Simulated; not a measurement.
Reactions of C2H4AlClO, SMILES `O[C]([AlH2])=CCl`.

Gas-phase electronic energies from the program, PBE0-D4/def2-TZVP geometries. CCSD(T)/CBS adds triple-zeta CCSD(T) − MP2 to the extrapolated MP2 energy (def2 sets, frozen cores). Double bonds are as drawn, so ΔE can hold a change between cis and trans. Functionals use def2-TZVPP. For Se outer-core shells are correlated without core-valence functions, which leaves a few kJ/mol of doubt a bond. Scalar relativity is left out up to krypton. One conformer a species, not always the lowest.

| reaction | CCSD/CBS(def2) (eV) | HF/CBS(def2) (eV) | ωB97X-V (eV) | ωB97M-V (eV) | CCSD(T)/CBS(def2) (eV) |
| --- | --- | --- | --- | --- | --- |
| `O/[C]([AlH2])=C\Cl` + `N=C[SeH]` → `[AlH2]/[N]=C\[SeH]` + `O/C=C\Cl` | -0.88 | -0.97 | -0.86 | -0.87 | -0.86 |
| `O/[C]([AlH2])=C\Cl` + `CC1(O)C=C1` → `C[C]1([AlH2])C=C1` + `OC(O)=CCl` | 0.33 | 0.30 | 0.29 | 0.28 | 0.34 |
| `O/[C]([AlH2])=C\Cl` + `O[SiH3]` → `[AlH2][O][SiH3]` + `O/C=C\Cl` | -1.60 | -1.81 | -1.57 | -1.55 | -1.55 |
| `O/[C]([AlH2])=C\Cl` + `C1N[SiH2]1` → `[AlH2][N]1C[SiH2]1` + `O/C=C\Cl` | -1.09 | -1.20 | -1.06 | -1.05 | -1.06 |
| `O/[C]([AlH2])=C\Cl` + `OC[SiH](F)F` → `F[SiH](F)C[O][AlH2]` + `O/C=C\Cl` | -1.36 | -1.50 | -1.34 | -1.33 | -1.32 |
| `O/[C]([AlH2])=C\Cl` + `C=C[SiH2][SiH2]O` → `C=C[SiH2][AlH2]` + `O[SiH2]/C(O)=C\Cl` | 0.17 | 0.20 | 0.15 | 0.16 | 0.17 |
| `O/[C]([AlH2])=C\Cl` + `BBO` → `BB[O][AlH2]` + `O/C=C\Cl` | -1.33 | -1.51 | -1.29 | -1.28 | -1.28 |

Largest T1 diagnostic: 0.014, for `BB[O][AlH2]`.

Wall times of runs on species here (6 to 13 atoms): PBE0-D4/def2-TZVPP single point (18 runs), 0.8 to 4.7 s each; B97M-V/def2-TZVPP single point (12 runs), 2 to 15 s each; PBE0-D4/def2-TZVP relaxation (18 runs), 3.8 s to 2.1 min each; PBE0-D4/def2-TZVP vibrational analysis (12 runs), 22 s to 3.4 min each. They ran on 2 to 4 threads of various Arm Neoverse and Intel Xeon processors (where recorded). Some hosts were shared, and the program was a development build.
